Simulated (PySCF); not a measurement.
Isomers of C5H8O2, one GFN2-xTB conformer each. Single-point energies are computed at PBE0/pcSseg-1 (PySCF, gas phase, no added dispersion term), electronic only.

Task: Rank them by PBE0/pcSseg-1 energy, lowest first (kJ/mol).
A. `[OH:1][CH2:2][CH:3]=[C:4]=[CH:5][CH2:6][OH:7]` with H–O1–C2–C3 53°, O1–C2–C3–C4 -5°, C4–C5–C6–O7 -95°, C5–C6–O7–H 60°
B. `[CH2:1]=[C:2]([CH3:3])[C:4](=[O:5])[O:6][CH3:7]` with C1–C2–C4–O5 4°, C2–C4–O6–C7 179° (methyl methacrylate)
C. `[CH3:1][C:2](=[O:3])[CH2:4][C:5]([CH3:6])=[O:7]` with C1–C2–C4–C5 89°, C2–C4–C5–C6 89°
D. `[CH2:1]=[C:2]([O:3][CH3:4])[C:5]([CH3:6])=[O:7]` with C1–C2–O3–C4 0°, C1–C2–C5–C6 180°
E. `[CH3:1]/[CH:2]=[C:3](\[CH3:4])[C:5](=[O:6])[OH:7]` with C2–C3–C5–O6 180°, C3–C5–O7–H 180°
F. `[CH2:1]=[CH:2][C:3](=[O:4])[O:5][CH2:6][CH3:7]` with C1–C2–C3–O4 0°, C2–C3–O5–C6 180°, C3–O5–C6–C7 180° (ethyl acrylate)
G. `[CH2:1]=[CH:2][CH:3]1[O:4][CH2:5][CH2:6][O:7]1` with C1–C2–C3–O4 -15°, C2–C3–O4–C5 -89°, C3–O4–C5–C6 -17°, O4–C5–C6–O7 -6°, C5–C6–O7–C3 26°

Result: E (0.0), C (27.6), F (52.8), B (55.3), D (121.5), G (162.6), A (248.4).

As drawn, the lowest has a C=O bond and a C(=O)–O unit, which the highest lacks; the highest has cumulated double bonds, which the lowest lacks. Neighbours about 10 kJ/mol apart or less (C=CC(=O)OCC and C=C(C)C(=O)OC) can change places with a better method, another conformer or zero-point energy. GFN2-xTB itself gives, in the same order: 0.0, 16.3, 35.6, 25.8, 82.2, 68.4, 206.3. Both levels put the same isomer lowest; measured from each level's own lowest isomer, the values differ by up to 94.2 kJ/mol (C=CC1OCCO1: 68.4 against 162.6).

Task: Which frontier levels, dipoles and rotational constants go with these structures?

Result: 
| SMILES | HOMO (eV, PBE0/pcSseg-1) | LUMO (eV) | dipole (D) | A, B, C (MHz) |
| --- | --- | --- | --- | --- |
| C/C=C(\C)C(=O)O | -7.53 | -0.99 | 2.42 | 4540, 1916, 1370 |
| CC(=O)CC(C)=O | -7.41 | -1.30 | 1.68 | 4096, 2067, 1613 |
| C=CC(=O)OCC | -8.01 | -1.28 | 1.72 | 8213, 1365, 1188 |
| C=C(C)C(=O)OC | -7.75 | -1.11 | 1.93 | 4787, 2067, 1471 |
| C=C(OC)C(C)=O | -7.10 | -1.34 | 3.65 | 4698, 2042, 1449 |
| C=CC1OCCO1 | -7.65 | 0.07 | 1.62 | 4691, 2450, 2110 |
| OCC=C=CCO | -7.41 | -0.05 | 2.45 | 4641, 1505, 1229 |

Task: As an exercise, what shares would exp(−E/RT) give at 2000 K from these electronic energies alone (no entropy, no degeneracies)?

Result: RT = 16.629 kJ/mol: C/C=C(\C)C(=O)O 78.8 %, CC(=O)CC(C)=O 15.0 %, C=CC(=O)OCC 3.3 %, C=C(C)C(=O)OC 2.8 %, C=C(OC)C(C)=O 0.1 %, C=CC1OCCO1 under 0.1 %, OCC=C=CCO under 0.1 %.

Timing: 7 timed runs behind this (PBE0/pcSseg-1 NMR shielding; inputs of 15 atoms) took 14 to 31 s of wall time each (median 18 s), on one thread of various Arm Neoverse and Intel Xeon processors (where recorded). Some hosts were shared, so the times are rough.
